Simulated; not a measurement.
Two members of one family (C nanocrystals, hexagonal, H-capped), computed with an electronic-structure code in the gas phase. A negative affinity means that the extra electron isn't bound at that geometry and level; within about 0.2 eV of zero the sign isn't settled. Binding counts from free atoms in the multiplicity of their measured ground term, without zero-point energy. Sets without diffuse functions give affinities that are too small. A dash marks a value that wasn't run or was left out as unsound. The structures are stationary points that may keep the symmetry of their start. Remarks come from the PBE and PBE0 runs and from stability tests at other levels; not every state was tested. A HOMO above zero means that the electron is unbound at that level and held by the basis, or that self-interaction error raises the level; the energy of removing that electron tells which.

First: C21H28 (singlet, charge 0, PBE-D4/def2-SVP geometry).

```xyz
49

C    -0.525    2.596    1.607
C     0.365    1.340    1.788
C    -1.737   -0.844    1.793
C    -0.792   -2.043    2.038
C    -2.202    1.215    0.369
C    -1.320    2.473    0.296
C    -1.328   -0.066    0.524
C     0.182    0.363    0.609
C     0.188   -2.168    0.867
C     1.078   -0.913    0.780
C    -0.329    2.363   -0.875
C     0.562    1.093   -0.731
C     2.056    1.482   -0.724
C     2.079   -1.008   -0.387
C     2.949    0.252   -0.443
C    -1.485   -1.041   -0.681
C    -0.575   -2.312   -0.464
C    -1.112   -0.339   -1.989
C     0.355    0.087   -1.903
C     0.445   -2.462   -1.604
C     1.279   -1.175   -1.696
H    -1.228    2.710    2.460
H     0.092    3.519    1.583
H     0.129    0.815    2.735
H     1.435    1.616    1.868
H    -1.755   -0.163    2.669
H    -2.787   -1.181    1.655
H    -0.219   -1.909    2.981
H    -1.364   -2.987    2.152
H    -2.894    1.306    1.233
H    -2.850    1.146   -0.530
H    -1.961    3.371    0.161
H     0.837   -3.060    1.012
H     1.653   -0.823    1.729
H     0.311    3.271   -0.894
H    -0.874    2.358   -1.842
H     2.237    2.285    0.018
H     2.288    1.931   -1.713
H     2.721   -1.904   -0.239
H     3.489    0.365    0.520
H     3.727    0.136   -1.228
H    -2.551   -1.354   -0.717
H    -1.215   -3.218   -0.415
H    -1.765    0.538   -2.162
H    -1.282   -1.003   -2.859
H     0.648    0.608   -2.840
H     1.112   -3.329   -1.400
H    -0.059   -2.684   -2.567
H     1.993   -1.251   -2.544
```

```csv
level,HOMO (eV),LUMO (eV),gap (eV),vertical EA (eV),binding per atom (eV)
PBE-D4/def2-SVP,-5.72,0.37,6.09,–,4.89
PBE-D4/def2-TZVP,-5.73,-0.08,5.66,-1.27,4.82
r2SCAN-D4/def2-TZVP,-5.91,0.47,6.39,–,4.70
PBE0-D4/def2-SVP,-6.95,1.23,8.18,–,4.84
PBE0-D4/def2-TZVP,-6.91,0.73,7.64,-1.68,4.76
```

Remarks: HOMO above zero (-1 doublet).

Second: C24H30 (singlet, charge 0, PBE-D4/def2-SVP geometry).

Cartesian coordinates in Å:
```
C -2.7072 -1.0414 -0.0684
C -2.7032 -1.0406 -1.6214
C -1.3645 -0.5221 2.0608
C -0.2438 -1.4250 2.6076
C -1.3693 -0.5258 0.4847
C -0.2229 -1.4166 -0.0604
C -1.3541 -0.5227 -2.1413
C -0.2115 -1.4151 -1.6283
C 1.1074 -0.9127 2.0787
C 1.1332 -0.9207 0.5029
C 2.2568 -1.8246 -0.0324
C 1.1568 -0.9198 -2.1230
C 2.2726 -1.8268 -1.5853
C -1.1381 0.9000 2.6042
C -1.1146 0.9019 -0.0637
C -1.1043 0.9061 -1.6307
C 0.2099 1.4238 2.0754
C 1.3233 0.5117 2.6221
C 0.2249 1.4438 0.5005
C 1.3388 0.5148 -0.0459
C 0.2448 1.4540 -2.1255
C 1.3526 0.5183 -1.6128
C 0.4529 2.8655 -0.0382
C 0.4659 2.8761 -1.5911
H -2.8890 -2.0620 0.3300
H -3.5269 -0.4034 0.3289
H -2.8825 -2.0617 -2.0170
H -3.5200 -0.4041 -2.0191
H -2.3464 -0.8990 2.4167
H -0.4094 -2.4845 2.3260
H -0.2475 -1.3976 3.7176
H -0.3901 -2.4574 0.2852
H -1.3523 -0.5230 -3.2523
H -0.3727 -2.4506 -1.9988
H 1.9209 -1.5731 2.4474
H 2.1094 -2.8512 0.3663
H 3.2266 -1.4690 0.3766
H 1.1701 -0.9221 -3.2350
H 2.1344 -2.8546 -1.9806
H 3.2520 -1.4733 -1.9702
H -1.1231 0.8789 3.7153
H -1.9696 1.5749 2.3215
H -1.9356 1.5638 0.2806
H -1.9168 1.5668 -2.0033
H 0.3710 2.4593 2.4428
H 1.2870 0.4987 3.7328
H 2.3260 0.8968 2.3524
H 2.3192 0.8915 0.3112
H 0.2542 1.4620 -3.2374
H 2.3336 0.8949 -1.9727
H -0.3440 3.5304 0.3594
H 1.4105 3.2528 0.3718
H -0.3249 3.5452 -1.9885
H 1.4293 3.2685 -1.9761
```

Q: What does the change do? Estimate second minus first.

A: 
| level | Δ HOMO (eV) | Δ LUMO (eV) | Δ gap (eV) | Δ vertical EA (eV) | Δ binding per atom (eV) |
| --- | --- | --- | --- | --- | --- |
| PBE-D4/def2-SVP | 0.17 | -0.16 | -0.33 | – | 0.09 |
| PBE-D4/def2-TZVP | 0.18 | -0.17 | -0.35 | 0.19 | 0.08 |
| r2SCAN-D4/def2-TZVP | 0.19 | -0.21 | -0.39 | – | 0.08 |
| PBE0-D4/def2-SVP | 0.18 | -0.17 | -0.35 | – | 0.09 |
| PBE0-D4/def2-TZVP | 0.19 | -0.18 | -0.37 | 0.19 | 0.08 |

Remarks: HOMO above zero (-1 doublet).

Wall times with 49 to 54 atoms in the input: PBE0-D4/def2-SVP single point (2 runs), 4.6 to 5.5 s each; PBE-D4/def2-SVP single point (2 runs), 4.2 to 7.5 s each; r2SCAN-D4/def2-TZVP single point (2 runs), 10 to 13 s each; PBE-D4/def2-TZVP single point (6 runs), 6.5 to 43 s each; PBE-D4/def2-SVP relaxation (2 runs), 16 to 19 s each; PBE0-D4/def2-TZVP single point (8 runs), 7.5 to 70 s each. They ran on one NVIDIA H100 GPU, with 2 threads of AMD EPYC 7R13. Launch command of the longest: `dft run in.yaml --threads 2 --pin off --events-out ev --progress --plain --max-ram 20480MiB --backend cuda --devices 0, --max-vram 18GiB`. Each time covers all that its run computed. The hosts and some GPUs were shared, so the times are rough. The program was a development build.
